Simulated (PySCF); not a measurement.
# Computed vibrations of [La(CO3)]+

[La(CO3)]+ (singlet). PySCF 2.14.0, RKS PBE0, La def2-SVP with ECP46, O def2-SVP, C def2-SVP; non-relativistic Hamiltonian with scalar-relativistic core potentials where named; density fitting; no spin-orbit coupling. Central differences of gradients.

```xyz
5

La    0.0000    0.0000   -0.7643
O     1.1030    0.0000    1.0737
O    -1.1030    0.0000    1.0737
C     0.0000    0.0000    1.8935
O     0.0000    0.0000    3.0697
```

Run from Python with OMP_NUM_THREADS=2. Where DIIS fails, smearing, a level shift and second-order steps follow.
It took 34 s on 2 threads of Arm Neoverse V2 (shared host).

(1) What are the harmonic wavenumbers and infrared intensities?

(2) Is this a minimum?

## Answers

(1) Modes are labelled in C2v; negative numbers are unstable modes, those under 60 cm⁻¹ near the noise; a finer grid moves soft modes by up to 10 cm⁻¹.
```csv
cm⁻¹,km/mol,symmetry
120,6.2,b1
355,3.8,b2
408,40.0,a1
647,1.4,b2
799,123.0,a1
803,32.5,b1
952,109.8,a1
1042,215.7,b2
1999,586.0,a1
```

(2) Yes. Ideal gas at 298.15 K and 1 bar: S = 306.8 J/(mol K), Cp = 66.6 J/(mol K), H − H(0 K) = 14.4 kJ/mol (rigid rotor, harmonic modes, spin degeneracy alone).
